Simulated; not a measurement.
Reaction (cleavage of the Si–Si bond): `OB[SiH2][SiH2]F` + `NCF` → `FCN[SiH2]F` + `OB[SiH3]`

Calculated with an electronic-structure code (gas phase, PBE0-D4/def2-TZVP geometries, no zero-point term in ΔE). CCSD(T)/CBS is the MP2 limit (def2-TZVPP, def2-QZVPP) plus CCSD(T) − MP2 in def2-TZVPP, frozen cores. Functionals use def2-TZVPP. One conformer a species, not always the lowest.

`OB[SiH2][SiH2]F`:

```xyz
11

O     1.804   -1.357   -0.098
B     0.647   -1.643    0.520
Si   -0.874   -0.284    0.692
Si   -0.386    1.502   -0.748
F     1.206    1.339   -1.064
H     1.857   -0.468   -0.473
H     0.552   -2.745    0.987
H    -2.203   -0.860    0.345
H    -0.955    0.227    2.091
H    -1.080    1.422   -2.060
H    -0.566    2.867   -0.191
```

`NCF`:

Cartesian coordinates in Å:
```
N -0.121 -0.794 0.390
C -0.174 0.420 -0.309
F 1.007 1.176 -0.220
H 0.588 -1.421 0.035
H 0.004 -0.669 1.385
H -0.336 0.236 -1.373
H -0.969 1.052 0.092
```

`FCN[SiH2]F`:

Z-matrix (Å, degrees):
```
C
N 1 1.410
F 1 1.393 2 112.4
H 1 1.093 2 109.9 3 -118.8
H 1 1.093 2 111.3 3 119.0
Si 2 1.710 1 124.8 3 86.1
H 2 1.009 1 113.9 3 -76.5
F 6 1.598 2 114.5 1 -81.6
H 6 1.479 2 107.1 1 36.6
H 6 1.478 2 107.8 1 160.4
```

`OB[SiH3]`:

Cartesian coordinates in Å:
```
O 0.406 -0.757 -1.620
B 0.702 -0.077 -0.491
Si -0.754 0.268 0.875
H 1.158 -0.874 -2.209
H 1.831 0.312 -0.319
H -0.901 1.737 1.090
H -0.361 -0.325 2.186
H -2.081 -0.285 0.487
```

```csv
species,PBE0 energy (Eh)
`OB[SiH2][SiH2]F`,-782.24680
`NCF`,-194.98397
`FCN[SiH2]F`,-584.84797
`OB[SiH3]`,-392.40061
```

Question: Work out ΔE.

Answer: ΔE = (-584.84797) + (-392.40061) − (-782.24680) − (-194.98397) = -0.01781 Eh = -11.2 kcal/mol. CCSD(T)/CBS gives -14.5 kcal/mol.

Largest T1 diagnostic among the species: 0.014.

From PBE to PBE0 (25 % exact exchange), in def2-TZVPP and without D4, ΔE moves by −1.8 kcal/mol. In def2-TZVPP, CCSD(T) changes the Hartree–Fock value by +4.5 kcal/mol (the triples alone add +0.8 kcal/mol) and MP2 changes it by +2.8 kcal/mol.

Wall times of runs on species here (7 to 11 atoms): PBE0-D4/def2-TZVPP single point (4 runs), 1.1 to 2.7 s each on 2 to 4 threads; MP2/def2-QZVPP single point (4 runs), 6 to 17 s each on 2 to 4 threads; PBE0-D4/def2-TZVP relaxation (4 runs), 8 to 53 s each on 2 to 4 threads; PBE0-D4/def2-TZVP vibrational analysis (2 runs), 32 to 57 s each on 2 threads; CCSD(T)/def2-TZVPP single point (4 runs), 13 s to 2.1 min each on 2 to 4 threads. They ran on various AMD EPYC and Arm Neoverse processors. The hosts were shared, so the times are rough. The program was a development build.
